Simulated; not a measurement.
Reactions of `N[SiH](F)P`.

Program: an electronic-structure code. Geometries: PBE0-D4/def2-TZVP. ΔE: electronic, gas phase. CBS: MP2 limit from def2 TZ/QZ plus the TZ coupled-cluster correction, frozen cores. This one scheme is used for every species. Each species was taken in one conformer, which may not be the lowest.

Question: Order these by ΔE at CCSD(T)/CBS, lowest first. (An estimate is asked.)
A. `N[SiH](F)P` + `N[SiH]1CN1` → `N[SiH](N)F` + `P[SiH]1CN1`
B. `N[SiH](F)P` + `N[SiH2]OP` → `PP` + `N[SiH2]O[SiH](N)F`
C. `N[SiH](F)P` + `N[SiH2]S[SiH](N)F` → `N[Si@@H](F)S[Si@@H](N)F` + `N[SiH2]P`
D. `N[SiH](F)P` + `CCC(C(C)=O)C(C)=O` → `C[Si](N)(F)P` + `CC(=O)C(C)C(C)=O`
E. `N[SiH](F)P` + H₂ → `F[SiH2]P` + NH₃
F. `N[SiH](F)P` + `C[Si](C)(Cl)Cl` → `C[Si](C)(P)Cl` + `N[SiH](F)Cl`
G. `N[SiH](F)P` + `C1N[SiH2]1` → `PN1C[SiH2]1` + `N[SiH2]F`

Answer: B (-1.32 eV), D (-0.53 eV), A (-0.14 eV), F (0.00 eV), C (+0.08 eV), G (+0.27 eV), E (+0.57 eV).

Largest T1 diagnostic: 0.014, for `CC(=O)C(C)C(C)=O`.

Wall-clock times of runs on species here: PBE0-D4/def2-TZVP vibrational analysis (17 runs), 0.15 s to 3.6 min each. They ran on 2 to 4 threads of various AMD EPYC, Arm Neoverse and Intel Xeon processors (where recorded), plus one NVIDIA H100 GPU for one of the runs. Some shared hosts and GPUs; development build.
